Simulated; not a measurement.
The numbers below are computed, except where a source is named.
Species: Pu51+. Configuration: [Kr] 4d7 (the NIST ground configuration).

Code: a radial shooting solver on a logarithmic mesh with Libxc functionals. Model: Dirac Kohn-Sham, PBE, spin-unpolarised, spherical densities, finite nucleus; open shells fill j = l - 1/2 first; Fermi nuclear charge, rms radius 5.8948 fm.

Energy parts (hartree):
| part | energy |
|---|---|
| total | -27821.0137 |
| kinetic | 34843.1253 |
| electron-nucleus | -68019.5659 |
| Hartree | 5746.9418 |
| exchange-correlation | -391.5150 |

Orbitals (lengths in bohr, moments of r in powers of bohr; <r^-3> diverges for s and p1/2; r(90%) holds 90 % of the orbital's charge):
| orbital | occ. | eigenvalue (hartree) | r(90%) | <r^4> | <r> | <r^-3> |
|---|---|---|---|---|---|---|
| 1s1/2 | 2 | -4573.236 | 0.0246 | 1.750e-07 | 0.01323 | - |
| 2s1/2 | 2 | -937.8973 | 0.0867 | 0.00002344 | 0.05469 | - |
| 2p1/2 | 2 | -909.3901 | 0.0749 | 0.00001328 | 0.04412 | - |
| 2p3/2 | 4 | -752.7617 | 0.0888 | 0.00002598 | 0.05461 | 38240 |
| 3s1/2 | 2 | -306.8010 | 0.209 | 0.0007998 | 0.1413 | - |
| 3p1/2 | 2 | -293.8858 | 0.200 | 0.0006717 | 0.1325 | - |
| 3p3/2 | 4 | -256.8158 | 0.225 | 0.001074 | 0.1505 | 9828 |
| 3d3/2 | 4 | -236.5574 | 0.201 | 0.0006677 | 0.1296 | 1747 |
| 3d5/2 | 6 | -229.0885 | 0.207 | 0.0007617 | 0.1349 | 1330 |
| 4s1/2 | 2 | -137.8852 | 0.410 | 0.01230 | 0.2883 | - |
| 4p1/2 | 2 | -132.0643 | 0.408 | 0.01192 | 0.2836 | - |
| 4p3/2 | 4 | -120.2036 | 0.445 | 0.01701 | 0.3112 | 3262 |
| 4d3/2 | 4 | -111.2010 | 0.436 | 0.01537 | 0.2988 | 576.3 |
| 4d5/2 | 3 | -108.8223 | 0.446 | 0.01683 | 0.3063 | 431.6 |
| 5s1/2 | 0 | -77.60998 | 0.695 | 0.1054 | 0.5008 | - |
| 5p1/2 | 0 | -74.81239 | 0.701 | 0.1079 | 0.5015 | - |
| 5p3/2 | 0 | -69.81090 | 0.749 | 0.1417 | 0.5378 | 1408 |

The highest occupied level is 4d5/2 at -2961.2 eV. The electron density at the nucleus is 7.241e+06 e/bohr^3. Summed over all electrons, <r^2> = 1.966 bohr^2, which gives a Langevin (diamagnetic) susceptibility term of -1.56 x 10^-6 cm^3/mol. The density falls to 0.001 e/bohr^3 at r = 0.85 bohr. For comparison, the ionisation energy in NIST's Atomic Spectra Database is 2997 eV (theoretical). In exact Kohn-Sham theory the highest level is minus the ionisation energy; the functional's error, spin-orbit coupling or QED terms that a run lacks, the filling of open shells and the uncertainty of a tabulated value can all part the two.

Beside tabulated values, note that spin-unpolarised runs miss the spin-polarisation part of the exchange energy of open shells.

Cost: the run behind this needed 0.11 s of wall time on one thread (processor not recorded).
